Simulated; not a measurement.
Reactions of BH₄NOSe, SMILES `NB(O)[SeH]`.

Computed with an electronic-structure code on PBE0-D4/def2-TZVP structures; ΔE is electronic, products minus reactants. CBS: MP2 limit from def2 TZ/QZ plus the TZ coupled-cluster correction, frozen cores. This one scheme is used for every species. DFT in def2-TZVPP. Elements past krypton have def2 core potentials. For Ge, Se, Te, Ti outer-core shells are correlated without core-valence functions, which leaves a few kJ/mol of doubt a bond. Scalar relativity is left out up to krypton. Each species was taken in one conformer, which may not be the lowest.

```json
{"reaction": "`NB(O)[SeH]` + H–F → `NB(O)F` + H₂Se", "CCSD(T)/CBS(def2) (eV)": "-0.86"}
{"reaction": "`NB(O)[SeH]` + NH₃ → `NB(N)O` + H₂Se", "CCSD(T)/CBS(def2) (eV)": "?"}
{"reaction": "`NB(O)[SeH]` + trichlorosilane → `Cl[Si](Cl)(Cl)[SeH]` + `NBO`", "CCSD(T)/CBS(def2) (eV)": "-0.19"}
{"reaction": "`NB(O)[SeH]` + `BC=C` → `C=CB[SeH]` + `NBO`", "CCSD(T)/CBS(def2) (eV)": "-0.55"}
{"reaction": "`NB(O)[SeH]` + `[NH2][Ti]([OH])([F])[Cl]` → `NB(N)O` + `[OH][Ti]([F])([Cl])[SeH]`", "CCSD(T)/CBS(def2) (eV)": "-0.60"}
{"reaction": "`NB(O)[SeH]` + silanol → `NB(O)O[SiH3]` + H₂Se", "CCSD(T)/CBS(def2) (eV)": "?"}
{"reaction": "`NB(O)[SeH]` + H₂Te → `NB(O)[TeH]` + H₂Se", "CCSD(T)/CBS(def2) (eV)": "0.09"}
{"reaction": "`NB(O)[SeH]` + `BCN=C` → `BC/N=C/[SeH]` + `NBO`", "CCSD(T)/CBS(def2) (eV)": "?"}
{"reaction": "`NB(O)[SeH]` + `B[CH2][GeH2][Cl]` → `NB(O)Cl` + `B[CH2][GeH2][SeH]`", "CCSD(T)/CBS(def2) (eV)": "-0.33"}
{"reaction": "`NB(O)[SeH]` + `CO[SiH2]F` → `CO[SiH](F)[SeH]` + `NBO`", "CCSD(T)/CBS(def2) (eV)": "-0.26"}
```

**Question.** Fill in the missing values. (Estimate.)

**Answer.** The calculation gave: `NB(O)[SeH]` + NH₃ → `NB(N)O` + H₂Se: -0.29 eV; `NB(O)[SeH]` + silanol → `NB(O)O[SiH3]` + H₂Se: -0.75 eV; `NB(O)[SeH]` + `BCN=C` → `BC/N=C/[SeH]` + `NBO`: +0.71 eV.

Largest T1 diagnostic: 0.024, for `[NH2][Ti]([OH])([F])[Cl]`.

Wall times of runs on species here (2 to 11 atoms): PBE0-D4/def2-TZVPP single point (24 runs), 0.15 to 7.5 s each on 2 to 4 threads; PBE0-D4/def2-TZVP relaxation (24 runs), 0.76 to 69 s each on 2 to 4 threads, plus one NVIDIA H100 GPU for one of the runs; CCSD(T)/def2-TZVPP single point (24 runs), 0.25 s to 4.7 min each on 2 to 4 threads, plus one NVIDIA H100 GPU for one of the runs; PBE0-D4/def2-TZVP vibrational analysis (22 runs), 1.2 s to 11 min each on 2 to 4 threads. They ran on various AMD EPYC, Arm Neoverse and Intel Xeon processors (where recorded). Some hosts and some GPUs were shared, and the program was a development build.
